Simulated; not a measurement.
**A correction line for B2PLYP/def2-TZVPP: vertical ionisation energy**

The vertical ionisation energy (cation less neutral) in eV of 8 Si-containing molecules: x at B2PLYP/def2-TZVPP, y at CCSD(T)/def2-TZVPP. Shapes, held fixed at every level: PBE0-D4/def2-TZVP. Flexible molecules stand in one conformer, not always the lowest. Programs: an electronic-structure code.

```
                                                         molecule  x (eV)  y (eV)
Si8H8 (SMILES [SiH]12[SiH]3[SiH]4[SiH]1[SiH]1[SiH]2[SiH]3[SiH]41)    7.63    7.79
              Ge2Si3H10 (SMILES [SiH2]1[SiH2][GeH2][GeH2][SiH2]1)    9.24    9.38
          Ge2Si4H14 (SMILES [SiH3][SiH2][GeH2][GeH2][SiH2][SiH3])    9.24    9.40
                Ge2Si3H12 (SMILES [SiH3][GeH2][SiH2][SiH2][GeH3])    9.43       ?
                       Ge3SiH10 (SMILES [GeH3][SiH2][GeH2][GeH3])    9.48    9.64
                 GeSi4H12 (SMILES [SiH3][SiH2][SiH2][SiH2][GeH3])    9.50    9.66
                                     Si(CH3)4 (tetramethylsilane)   10.41   10.61
                             CH6Cl2Si2 (SMILES Cl[SiH2]C[SiH2]Cl)   10.61   10.93
```

**Question.** Fit y = c + s·x to the known rows and predict y for Ge2Si3H12.

**Answer.** 
1. Means of the 7 rows: x = 9.4443, y = 9.630.
2. Σ(Δx)² = 5.671, Σ(Δx·Δy) = 5.9002, so the slope is 5.9002/5.671 = 1.0404.
3. Intercept: 9.630 − (1.0404) × 9.4443 = -0.196. The largest residual of the fit is 0.087.
4. Ge2Si3H12: -0.196 + 1.0404 × 9.43 = 9.61 eV.

CCSD(T)/def2-TZVPP gives 9.59 eV, so the prediction is off by +0.02 eV, within the largest residual. Uncorrected, B2PLYP/def2-TZVPP misses Ge2Si3H12 by -0.16 eV, and the other rows by 0.19 on average. The line removes about 85 % of this miss. Left out in turn, the other rows are missed by 0.07 eV on average, so much of the error is systematic among these molecules. Cations run unrestricted. Relativity is left out for Ge. Outer-core shells of Ge are correlated, in sets that cover them unevenly.

Time and hardware: 16 timed runs behind this (inputs of 11 to 20 atoms) took 2.6 to 52 s of wall time each (median 8.8 s), on 2 to 6 threads of AMD EPYC 7R13 (where recorded), plus one NVIDIA H100 GPU for 15 of the runs. Some hosts and some GPUs were shared with other jobs. The program was a development build.
